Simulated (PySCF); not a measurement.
Here is a job for PySCF.
```python
from pyscf import gto, scf, dft

mol = gto.M(
    atom='''
C     1.23934433    0.17190487    0.63842054
C     0.06380250   -0.08707201   -0.11758676
C    -1.21885315    0.50306017    0.42635831
O     0.08621174   -0.75116388   -1.15254531
H     1.20948174    0.75363218    1.54197258
H     2.18364825   -0.22055962    0.30383454
H    -1.40875201    0.11743875    1.42591643
H    -2.04962241    0.24579541   -0.22437056
H    -1.13021151    1.58564619    0.48985697
''',
    basis='6-31g**',
    spin=1,
    verbose=4,
)

mf = dft.UKS(mol)
mf.xc = 'blyp'
mf = mf.density_fit(auxbasis='def2-universal-jkfit')
mf.kernel()
```

Estimate the HOMO energy that DF-BLYP/6-31G** run with PySCF returns for this input.

-5.09 eV

What is the computed nuclear repulsion energy (DF-BLYP/6-31G**)?

112.5993 Eh

Predict the number of basis functions from DF-BLYP/6-31G**.

81

What is the computed <S^2> (DF-BLYP/6-31G**)?

0.757

What is the computed Mulliken (on the basis functions themselves) charges in atom order (DF-BLYP/6-31G**)?

C1 -0.18, C2 0.35, C3 -0.35, O4 -0.36, H5 0.10, H6 0.11, H7 0.11, H8 0.12, H9 0.11

What is the computed total energy (DF-BLYP/6-31G**)?

-192.418057 Ha

These values belong to the state on which the SCF converged, which isn't shown to be the lowest.
